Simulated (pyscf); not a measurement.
Single points on ωB97X-D3(BJ)/def2-SVP structures (PySCF, gas phase). MP2 and CC: frozen core, UHF for open shells. ΔMP2 is the change of the MP2 total energy from the triple- to the quadruple-zeta basis.

What is the homolytic dissociation enthalpy (298 K, CCSD(T)/def2-TZVPP + ΔMP2(QZVPP)) of the Al–Br bond of HO–Al(OH)–Br (SMILES [OH][Al]([OH])[Br]), to [HO–Al–OH]• + Br•?

Al–Br to [HO–Al–OH]• + Br•: 107.2 kcal/mol. The radicals are drawn with the spin at the cut bond; how far it spreads was not checked. Other isomers of [HO–Al–OH]• were not searched in full and may lie lower. The CCSD(T) − MP2 part came from the unnamed code, without density fitting, on the same reference. The frozen core leaves the outer d or s,p core shells of the metals and heavy elements correlated in the MP2 and CC values, and def2-TZVPP describes them poorly, which can shift differences by a few kcal/mol. Left out: the spin-orbit lowering of Br, which is large for Br, Se, Te and I. Elements up to Kr have no core potential and no relativistic terms here.
